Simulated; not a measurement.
NaC4⁺. Total charge 1; quintet. Geometry r2SCAN-D4/def2-SVP.

Cartesian coordinates in Å:
```
Na -2.708 0.111 -1.008
C 1.735 -0.084 0.602
C 0.504 -0.783 0.595
C -0.279 -0.050 -0.306
C 0.747 0.806 0.116
```

At PBE0-D4/def2-TZVP a broken-symmetry singlet of charge 1 lies 2.77 eV below the quintet, each at its own geometry. The structure comes from a short search, and lower isomers may exist.

Estimate the α-spin orbital energies around the gap (eV) with HF/STO-3G, PBE-D4/def2-TZVP, r2SCAN-D4/def2-TZVP, PBE0-D4/def2-TZVP, CAM-B3LYP-D4/def2-TZVP.


```csv
orbital,HF/STO-3G,PBE-D4/def2-TZVP,r2SCAN-D4/def2-TZVP,PBE0-D4/def2-TZVP,CAM-B3LYP-D4/def2-TZVP
HOMO−5,-19.85,-15.39,-15.75,-17.01,-18.49
HOMO−4,-18.91,-15.17,-15.71,-16.95,-18.42
HOMO−3,-17.01,-12.93,-13.54,-14.47,-15.73
HOMO−2,-14.37,-12.27,-12.71,-13.83,-15.26
HOMO−1,-13.34,-10.01,-10.32,-11.21,-12.53
HOMO,-11.91,-9.79,-10.14,-11.17,-12.47
LUMO,1.31,-7.13,-6.96,-6.01,-5.10
LUMO+1,3.40,-6.23,-5.39,-5.53,-4.74
LUMO+2,5.51,-5.50,-5.16,-4.60,-3.56
LUMO+3,12.43,-4.24,-3.49,-3.66,-3.24
LUMO+4,13.13,-3.94,-3.16,-3.37,-2.85
LUMO+5,13.24,-3.24,-2.52,-2.73,-2.31
β HOMO,-13.78,-13.17,-13.06,-13.95,-15.29
β LUMO,-1.45,-10.66,-10.18,-9.55,-8.53
```

Time and hardware: 5 timed runs behind this (inputs of 5 atoms) took 0.1 to 1.2 s of wall time each (median 0.8 s), on 4 threads of AMD EPYC 9R45. For example: PBE-D4/def2-TZVP single point, 0.75 s; r2SCAN-D4/def2-TZVP single point, 1.2 s. This isn't a like-for-like benchmark. The hosts were shared, so the times are rough. The program was a development build.
